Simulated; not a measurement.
One geometry of `C=C=[C](F)[SnH3]`, several functionals.

```yaml
crystal:
  periodic: [false, false, false]
  atoms:
    - {symbol: C, position_ang: [-1.314271, 1.521537, -1.105868]}
    - {symbol: C, position_ang: [-0.652439, 0.421405, -0.892382]}
    - {symbol: C, position_ang: [0.035024, -0.638715, -0.587347]}
    - {symbol: F, position_ang: [0.128778, -1.681583, -1.450699]}
    - {symbol: Sn, position_ang: [1.079352, -0.874167, 1.266369]}
    - {symbol: H, position_ang: [-2.359805, 1.614710, -0.826908]}
    - {symbol: H, position_ang: [-0.846410, 2.379160, -1.580390]}
    - {symbol: H, position_ang: [0.464143, -2.244774, 2.071486]}
    - {symbol: H, position_ang: [0.810935, 0.540870, 2.171799]}
    - {symbol: H, position_ang: [2.737593, -1.089742, 0.936941]}
basis:
  gaussian: {orbitals: def2-TZVPP}
hamiltonian: {xc: {name: B2PLYP}}
```

```sh
$ dft run in.yaml --threads 4 --pin off --events-out ev --progress --plain --max-ram 10444MiB
```

Output, abridged:

```
Functional definition: B2PLYP
1638 factors; integrals over basis functions are off by at most 1.0e-3 eV
mean field evaluation 1: about -11717.2003 eV, gradient 3.9e1 eV
mean field evaluation 2: about -11717.3678 eV, gradient 3.9e1 eV
mean field evaluation 4: about -11720.8934 eV, gradient 5.1e0 eV
mean field evaluation 8: about -11720.9583 eV, gradient 3.9e-1 eV
mean field evaluation 16: about -11720.9587 eV, gradient 1.0e-4 eV
mean field -11720.95869221 eV, -430.7372871876 hartree, gradient 1.0e-5 eV, S^2 0.000000; 0 other end points of the search recorded, 0 dependent functions left out
8 core orbitals not correlated: weight in the atoms' cores, before any rotation towards them, 1.000 or more for the frozen orbitals, at most 0.000 for the correlated occupied ones
reference -11720.95888526 eV, -430.7372942820 hartree; 19, 19 occupied and 217, 217 virtual orbitals, 1638 factors
second order -34.48468753 eV of doubles, -0.00000000 eV of singles
Total energy: -11730.26975089 eV, -431.0794622829 hartree
```

Hardware: 4 threads of an AMD EPYC 9R45 on a shared host. Wall time 2.1 s, peak host memory 0.66 GiB.

With the line `hamiltonian: {xc: {name: wB97X-V}}` (abridged; 2.8 s):

```
Functional definition: wB97X-V
mean field evaluation 16: about -11737.9623 eV, gradient 1.5e-4 eV
mean field -11737.96231662 eV, -431.3621588591 hartree, gradient 4.8e-5 eV, S^2 0.000000
Total energy: -11737.96231405 eV, -431.3621587649 hartree
```

Changing it to `hamiltonian: {xc: pbe, dispersion: d4}` and forces (abridged; 1.1 s):

```
Functional definition: PBE
mean field evaluation 16: about -11733.4610 eV, gradient 1.0e-3 eV
mean field -11733.46101898 eV, -431.1967392219 hartree, gradient 3.1e-5 eV, S^2 0.000000
Total energy: -11733.66802149 eV, -431.2043464237 hartree
Atom 0 force    -0.159309     0.268856    -0.045677 eV/Å
Atom 1 force     0.000722     0.012564     0.010391 eV/Å
Atom 2 force     0.110667     0.058633     0.293057 eV/Å
Atom 3 force     0.084610    -0.581587    -0.426318 eV/Å
Atom 4 force     0.036417    -0.002106     0.077878 eV/Å
Atom 5 force    -0.237035     0.056149     0.048819 eV/Å
Atom 6 force     0.072302     0.211579    -0.110035 eV/Å
Atom 7 force    -0.061980    -0.144780     0.085700 eV/Å
Atom 8 force    -0.022860     0.144348     0.097902 eV/Å
Atom 9 force     0.176465    -0.023656    -0.031718 eV/Å
Dipole moment:    -0.044112     0.266035     0.179736 e Å
```
